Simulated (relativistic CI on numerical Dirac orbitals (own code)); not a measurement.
# Electric-dipole transitions in Db XXXII

Computed by Dirac-Coulomb-Breit CI, KLI orbitals optimised for each configuration, a model potential for QED, unscaled Slater integrals (own radial code, finite nucleus).

CI space (outside the closed core [Kr] 4d10 4f14): 5s²5p⁶5d⁶, 5s²5p⁶5d⁵5f, 5s²5p⁵5d⁷, 5s²5p⁶5d⁵6s, 5s²5p⁶5d⁵5g, 5s²5p⁵5d⁶5f, 5s5p⁶5d⁷, 5s²5p⁶5d⁵6p, 5s²5p⁶5d⁴5f6s, 5s²5p⁵5d⁶5g, 5s5p⁶5d⁶5f, 5s²5p⁶5d⁴6s6p, 5s²5p⁶5d⁵7s, 5s5p⁶5d⁶6s, 5p⁶5d⁷6p, 5s²5p⁶5d⁴6s², 5s²5p⁶5d³5f6s², 5s²5p⁶5d³5g6s², 5s²5p⁵5d⁴5f6s², 5p⁶5d⁸, 5p⁵5d⁹, 5p⁵5d⁸5f. Double excitations out of closed p, d and f shells are left out; levels of such configurations are missing from the list, as are those of other unlisted configurations, and high levels can miss mixing partners. These lack a partner that the ground configuration has and come out too high: 5s²5p⁵5d⁶5g.

| λ vac (nm) | Lower | Upper | A (s⁻¹) | E lower (cm⁻¹) | E upper (cm⁻¹) |
| --- | --- | --- | --- | --- | --- |
| 5.2830 | 5s²5p⁶5d⁶ ³F4 [1] | 5s²5p⁶5d⁵5f ³F°4 [282] | 4.67e+11 | 0 | 1892855 |
| 5.3100 | 5s²5p⁶5d⁶ ³F4 [1] | 5s²5p⁶5d⁵5f ³F°4 [269] | 2.52e+11 | 0 | 1883241 |
| 5.3477 | 5s²5p⁶5d⁶ ³F4 [1] | 5s²5p⁶5d⁵5f ³G°5 [253] | 2.58e+12 | 0 | 1869980 |
| 5.3502 | 5s²5p⁶5d⁶ ³P2 [2] | 5s²5p⁶5d⁵5f ¹F°3 [277] | 1.06e+12 | 19185 | 1888270 |
| 5.3564 | 5s²5p⁶5d⁶ ³P0 [3] | 5s²5p⁶5d⁵5f ³D°1 [329] | 3.77e+12 | 69048 | 1935969 |
| 5.3586 | 5s²5p⁶5d⁶ ³P2 [2] | 5s²5p⁶5d⁵5f ³D°3 [272] | 4.36e+12 | 19185 | 1885333 |
| 5.3615 | 5s²5p⁶5d⁶ ³F4 [1] | 5s²5p⁶5d⁵5f ³G°5 [248] | 2.66e+12 | 0 | 1865147 |
| 5.3650 | 5s²5p⁶5d⁶ ³F4 [1] | 5s²5p⁶5d⁵5f ³F°4 [247] | 5.79e+12 | 0 | 1863930 |
| 5.3714 | 5s²5p⁶5d⁶ ³P2 [2] | 5s²5p⁶5d⁵5f ³F°3 [267] | 7.01e+11 | 19185 | 1880913 |
| 5.3747 | 5s²5p⁶5d⁶ ³P2 [2] | 5s²5p⁶5d⁵5f ³P°1 [266] | 5.37e+12 | 19185 | 1879737 |
| 5.3798 | 5s²5p⁶5d⁶ ³P2 [2] | 5s²5p⁶5d⁵5f ³F°2 [265] | 2.01e+12 | 19185 | 1878000 |
| 5.3834 | 5s²5p⁶5d⁶ ³P2 [2] | 5s²5p⁶5d⁵5f ³P°2 [263] | 3.37e+12 | 19185 | 1876731 |
| 5.3836 | 5s²5p⁶5d⁶ ³F4 [1] | 5s²5p⁶5d⁵5f ⁵G°5 [245] | 9.29e+11 | 0 | 1857488 |
| 5.3860 | 5s²5p⁶5d⁶ ³F4 [1] | 5s²5p⁶5d⁵5f ³D°3 [244] | 5.01e+12 | 0 | 1856679 |
| 5.3910 | 5s²5p⁶5d⁶ ⁵D3 [4] | 5s²5p⁶5d⁵5f ⁵D°3 [399] | 3.29e+11 | 184173 | 2039116 |
| 5.3973 | 5s²5p⁶5d⁶ ⁵D3 [4] | 5s²5p⁶5d⁵5f ³F°4 [396] | 2.88e+11 | 184173 | 2036965 |
| 5.3996 | 5s²5p⁶5d⁶ ⁵D4 [5] | 5s²5p⁶5d⁵5f ⁵D°3 [399] | 2.98e+12 | 187130 | 2039116 |
| 5.4013 | 5s²5p⁶5d⁶ ³F4 [1] | 5s²5p⁶5d⁵5f ³G°3 [237] | 5.37e+11 | 0 | 1851397 |
| 5.4080 | 5s²5p⁶5d⁶ ³P0 [3] | 5s²5p⁶5d⁵5f ³D°1 [310] | 1.79e+12 | 69048 | 1918164 |
| 5.4086 | 5s²5p⁶5d⁶ ⁵D4 [5] | 5s²5p⁶5d⁵5f ³G°3 [395] | 3.53e+11 | 187130 | 2036026 |
| 5.4133 | 5s²5p⁶5d⁶ ⁵D4 [5] | 5s²5p⁶5d⁵5f ⁵F°5 [393] | 3.42e+12 | 187130 | 2034430 |
| 5.4568 | 5s²5p⁶5d⁶ ⁵D3 [4] | 5s²5p⁶5d⁵5f ³G°4 [383] | 5.93e+11 | 184173 | 2016752 |
| 5.4729 | 5s²5p⁶5d⁶ ³G5 [7] | 5s²5p⁶5d⁵5f ⁵F°5 [393] | 3.85e+11 | 207254 | 2034430 |
| 5.4759 | 5s²5p⁶5d⁶ ³H6 [8] | 5s²5p⁶5d⁵5f ⁵F°5 [393] | 1.35e+12 | 208250 | 2034430 |
| 5.4767 | 5s²5p⁶5d⁶ ⁵D3 [4] | 5s²5p⁶5d⁵5f ³F°3 [380] | 1.45e+12 | 184173 | 2010085 |
| 5.4856 | 5s²5p⁶5d⁶ ⁵D4 [5] | 5s²5p⁶5d⁵5f ³F°3 [380] | 5.98e+11 | 187130 | 2010085 |
| 5.5264 | 5s²5p⁶5d⁶ ³G5 [7] | 5s²5p⁶5d⁵5f ³G°4 [383] | 1.13e+12 | 207254 | 2016752 |
| 5.8525 | 5s²5p⁶5d⁶ ⁵D3 [4] | 5s²5p⁶5d⁵5f ³F°4 [282] | 5.74e+11 | 184173 | 1892855 |
| 5.8626 | 5s²5p⁶5d⁶ ⁵D4 [5] | 5s²5p⁶5d⁵5f ³F°4 [282] | 6.19e+11 | 187130 | 1892855 |
| 5.9064 | 5s²5p⁶5d⁶ ³H6 [8] | 5s²5p⁶5d⁵5f ³H°5 [293] | 2.73e+11 | 208250 | 1901315 |
| 5.9266 | 5s²5p⁶5d⁶ ³H6 [8] | 5s²5p⁶5d⁵5f ³G°5 [287] | 3.15e+11 | 208250 | 1895550 |
| 5.9302 | 5s²5p⁶5d⁶ ³G5 [7] | 5s²5p⁶5d⁵5f ³G°5 [284] | 2.32e+11 | 207254 | 1893539 |
| 5.9326 | 5s²5p⁶5d⁶ ³G5 [7] | 5s²5p⁶5d⁵5f ³F°4 [282] | 2.79e+11 | 207254 | 1892855 |
| 5.9337 | 5s²5p⁶5d⁶ ³H6 [8] | 5s²5p⁶5d⁵5f ³G°5 [284] | 4.02e+11 | 208250 | 1893539 |
| 6.1829 | 5s²5p⁶5d⁶ ¹I6 [21] | 5s²5p⁶5d⁵5f ³G°5 [397] | 4.57e+11 | 420492 | 2037844 |
| 6.2312 | 5s²5p⁶5d⁶ ¹I6 [21] | 5s²5p⁶5d⁵5f ³G°5 [391] | 8.45e+11 | 420492 | 2025323 |
| 6.3805 | 5s²5p⁶5d⁶ ¹I6 [21] | 5s²5p⁶5d⁵5f ³I°6 [374] | 3.32e+11 | 420492 | 1987761 |
| 6.4248 | 5s²5p⁶5d⁶ ⁵D3 [4] | 5s²5p⁶5d⁵5f ³F°4 [163] | 2.27e+11 | 184173 | 1740645 |
| 6.4656 | 5s²5p⁶5d⁶ ³G5 [7] | 5s²5p⁶5d⁵5f ³I°6 [170] | 1.51e+11 | 207254 | 1753889 |
| 6.4663 | 5s²5p⁶5d⁶ ³G5 [7] | 5s²5p⁶5d⁵5f ³H°5 [168] | 1.73e+11 | 207254 | 1753728 |
| 6.4865 | 5s²5p⁶5d⁶ ¹I6 [21] | 5s²5p⁶5d⁵5f ³K°7 [353] | 2.59e+11 | 420492 | 1962166 |
| 6.5463 | 5s²5p⁶5d⁶ ³H6 [8] | 5s²5p⁶5d⁵5f ³L°7 [162] | 2.37e+11 | 208250 | 1735836 |
| 6.5723 | 5s²5p⁶5d⁶ ³F4 [1] | 5s²5p⁶5d⁵5f ³G°5 [56] | 2.12e+11 | 0 | 1521534 |
| 6.6375 | 5s²5p⁶5d⁶ ³P2 [2] | 5s²5p⁶5d⁵5f ³G°3 [57] | 1.75e+11 | 19185 | 1525786 |
| 6.7099 | 5s²5p⁶5d⁶ ³F4 [1] | 5s²5p⁶5d⁵5f ³F°4 [54] | 1.55e+11 | 0 | 1490342 |

Terms are leading LS components. Brackets give the number of a level in order of energy, since labels repeat. The list gives strong lines, with weight on those to low levels, without lines whose two gauges differ by over a factor of 2.5, among the lowest 400 of 10701 levels, so that lines to higher ones, which can be the strongest, are missing. Levels whose partners in the same complex of configurations lie outside the list can be far off, and so can their lines. Rates are taken at the computed energies, electric ones in the length gauge.

At this charge energies of transitions that change n are usually good to better than 1 %, and those within a shell (Δn = 0) to a few per cent. Terms inside the open d or f shell come out 10 to 20 % too wide with unscaled integrals.

LS names give the leading component of a level, which can be under half, so a name can repeat, a term be missing and a line seem to break the LS rules.

Run time: the run behind this took 17 s of wall time on one thread of Arm Neoverse V1. The host was shared, so the time is rough.
